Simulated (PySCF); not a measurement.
Input for PySCF:
```python
from pyscf import gto, scf, dft, solvent

mol = gto.Mole()
mol.atom = '''
    Cl    2.09210107    0.21566585    0.61290401
    C     1.01440900   -0.42795446   -0.55713415
    C    -0.38365937   -0.25037676   -0.45062119
    Cl   -1.10364010    1.26584771   -0.85258739
    Cl   -1.29857385   -1.18531169    0.67530684
    H     1.48742119   -0.96544462   -1.35906664
'''
mol.basis = '6-31g'
mol.spin = 2
mol.verbose = 3
mol.build()

mf = dft.UKS(mol)
mf.xc = 'pbe'
mf = mf.PCM()
mf.with_solvent.method = 'IEF-PCM'
mf.with_solvent.eps = 1.8819
mf.kernel()
```

Problem. Give the dipole moment at the level PBE/6-31G, IEF-PCM(n-hexane) run with PySCF.

Solution. 1.20 D

Problem. What <S^2> does PBE/6-31G, IEF-PCM(n-hexane) give?

Solution. 2.003

Problem. Predict the Mulliken (on the basis functions themselves) charges in atom order from PBE/6-31G, IEF-PCM(n-hexane).

Solution. Cl1 0.15, C2 -0.32, C3 -0.46, Cl4 0.19, Cl5 0.19, H6 0.25

Problem. What number of basis functions does PBE/6-31G, IEF-PCM(n-hexane) give?

Solution. 59

Problem. Estimate the HOMO energy that PBE/6-31G, IEF-PCM(n-hexane) returns for this input.

Solution. -5.15 eV

These values belong to trichloroethylene in a triplet state (`mol.spin = 2`), an excited state: the molecule's ground state is a closed-shell singlet. The SCF solution isn't shown to be the lowest triplet.

Problem. Roughly what does it cost on one core?

Solution. about 26 core-seconds (a rough figure).
